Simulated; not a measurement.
`CSC[CH2][AlH2]` + `C=N` → `N=[CH][AlH2]` + `CCSC`  (formal exchange of groups at the Al–C bond)

Computed with an electronic-structure code on PBE0-D4/def2-TZVP structures; ΔE is electronic, products minus reactants. CCSD(T)/CBS adds triple-zeta CCSD(T) − MP2 to the extrapolated MP2 energy (def2 sets, frozen cores). This one scheme is used for every species. DFT in def2-TZVPP. B3LYP here is the variant with VWN-RPA as its local correlation; programs differ in this. Each species was taken in one conformer, which may not be the lowest. Close contacts that the SMILES don't draw, and that count in the energies: Al···S 2.49 Å in `CSC[CH2][AlH2]`.

`CSC[CH2][AlH2]`:

Cartesian coordinates in Å:
```
C -1.809 1.185 -0.255
S -0.551 0.608 0.892
C -0.229 -1.120 0.363
C 1.293 -1.244 0.380
Al 1.674 0.621 -0.232
H -2.741 0.648 -0.083
H -1.468 1.055 -1.282
H -1.966 2.245 -0.054
H -0.621 -1.204 -0.654
H -0.786 -1.802 1.010
H 1.626 -2.082 -0.236
H 1.649 -1.424 1.399
H 1.205 0.933 -1.733
H 2.724 1.582 0.484
```

`C=N`:

Z-matrix (Å, degrees):
```
C
N 1 1.261
H 1 1.096 2 124.9
H 1 1.092 2 118.8 3 -180.0
H 2 1.021 1 111.0 3 -0.0
```

`N=[CH][AlH2]`:

Z-matrix (Å, degrees):
```
C
Al 1 1.979
N 1 1.277 2 115.2
H 1 1.104 2 124.3 3 -179.7
H 2 1.590 1 119.4 3 178.1
H 2 1.580 1 118.7 3 -1.8
H 3 1.025 1 112.2 2 -179.7
```

`CCSC`:

Z-matrix (Å, degrees):
```
C
C 1 1.516
H 1 1.092 2 111.5
H 1 1.094 2 110.5 3 119.5
H 1 1.091 2 110.8 3 -120.3
S 2 1.805 1 114.8 3 62.9
H 2 1.094 1 111.2 3 -60.8
H 2 1.093 1 110.6 3 -179.4
C 6 1.797 2 100.6 1 -68.9
H 9 1.092 6 111.0 2 -57.6
H 9 1.090 6 106.8 2 -175.7
H 9 1.091 6 112.1 2 65.7
```

| level | ΔE (kJ/mol) |
| --- | --- |
| r2SCAN-D4 | 52.3 |
| PBE0-D4 | 52.4 |
| B3LYP-D4 | 39.9 |
| ωB97X-V | 44.8 |
| B2PLYP | 36.7 |
| r2SCAN | 50.9 |
| B3LYP | 30.8 |
| MP2/def2-TZVPP | 47.5 |

(1) What does CCSD(T)/CBS give? (Best estimate.)

Largest T1 diagnostic among the species: 0.012.

## Answers

(1) The program gave: +44.1 kJ/mol. The listed levels differ from it by 8.2, 8.3, -4.2, 0.7, -7.4, 6.8, -13.3, 3.4 kJ/mol.

The D4 term adds +9.1 kJ/mol with B3LYP and +4.9 kJ/mol with PBE0; it sums over pairs of atoms, weighted by their polarisabilities, and B3LYP, whose exchange is more repulsive, gets the larger term. In def2-TZVPP, CCSD(T) changes the Hartree–Fock value by +21.6 kJ/mol (the triples alone add +3.9 kJ/mol) and MP2 changes it by +25.1 kJ/mol.

CCSD(T)/CBS has its own doubt, a few kJ/mol and more with outer-core shells, so smaller differences from it don't rank the levels.

Wall times of runs on species here (5 to 14 atoms): B3LYP-D4/def2-TZVPP single point (4 runs), 0.95 to 7.5 s each; PBE0-D4/def2-TZVPP single point (4 runs), 0.8 to 6 s each; r2SCAN-D4/def2-TZVPP single point (4 runs), 2.2 to 7 s each; PBE0-D4/def2-TZVP relaxation (4 runs), 8.5 to 37 s each; CCSD(T)/def2-TZVPP single point (4 runs), 2.5 s to 15 min each; PBE0-D4/def2-TZVP vibrational analysis (3 runs), 11 s to 2.1 min each. They ran on 2 to 4 threads of Arm Neoverse V2 or Intel Xeon Platinum 8175M (where recorded). Some hosts were shared with other jobs. The program was a development build.
